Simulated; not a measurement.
Reactions of `C=CC(=C)N`.

Gas-phase electronic energies from the program, PBE0-D4/def2-TZVP geometries. CCSD(T)/CBS adds triple-zeta CCSD(T) − MP2 to the extrapolated MP2 energy (def2 sets, frozen cores). This one scheme is used for every species, atoms too. Functionals use def2-TZVPP. No spin–orbit coupling; open shells (•) take unrestricted orbitals. Spin–orbit coupling would lower the free atoms: a little for C. Elements past krypton have def2 core potentials. For Te outer-core shells are correlated without core-valence functions, so the limit isn't a true one: a few kJ/mol of doubt a bond, and 10 to 20 or more in all where bonds break to atoms. One conformer a species, not always the lowest.

```json
{"reaction": "`C=CC(=C)N` + CH₃NH₂ → `C=C(N)NC` + `C=C`", "CCSD(T)/CBS(def2) (kcal/mol)": "5.2"}
{"reaction": "`C=CC(=C)N` → 4 C• + 7 H• + N•", "CCSD(T)/CBS(def2) (kcal/mol)": "1183.7"}
{"reaction": "`C=CC(=C)N` + H₂ → `C=CC=C` + NH₃", "CCSD(T)/CBS(def2) (kcal/mol)": "-15.4"}
{"reaction": "`C=CC(=C)N` → `CC(C)C#N`", "CCSD(T)/CBS(def2) (kcal/mol)": "?"}
{"reaction": "`C=CC(=C)N` + H₂Te → `C=CC(=C)[TeH]` + NH₃", "CCSD(T)/CBS(def2) (kcal/mol)": "-4.0"}
{"reaction": "`C=CC(=C)N` → `CCC1=NC1`", "CCSD(T)/CBS(def2) (kcal/mol)": "?"}
{"reaction": "`C=CC(=C)N` + H₂S → `C=C(N)S` + `C=C`", "CCSD(T)/CBS(def2) (kcal/mol)": "9.2"}
```

Q: Fill in the missing values. (Estimate.)

A: The calculation gave: `C=CC(=C)N` → `CC(C)C#N`: -19.7 kcal/mol; `C=CC(=C)N` → `CCC1=NC1`: +20.9 kcal/mol.

Largest T1 diagnostic: 0.012, for `C=C(N)S`.

Wall-clock times of runs on species here (2 to 13 atoms): PBE0-D4/def2-TZVPP single point (13 runs), 0.05 to 3.4 s each; PBE0-D4/def2-TZVP relaxation (13 runs), 0.15 to 29 s each; PBE0-D4/def2-TZVP vibrational analysis (11 runs), 0.15 s to 2.1 min each; CCSD(T)/def2-TZVPP single point (13 runs), 0.1 s to 5 min each. They ran on 2 to 4 threads of various AMD EPYC, Arm Neoverse and Intel Xeon processors (where recorded). Some hosts were shared, and the program was a development build.
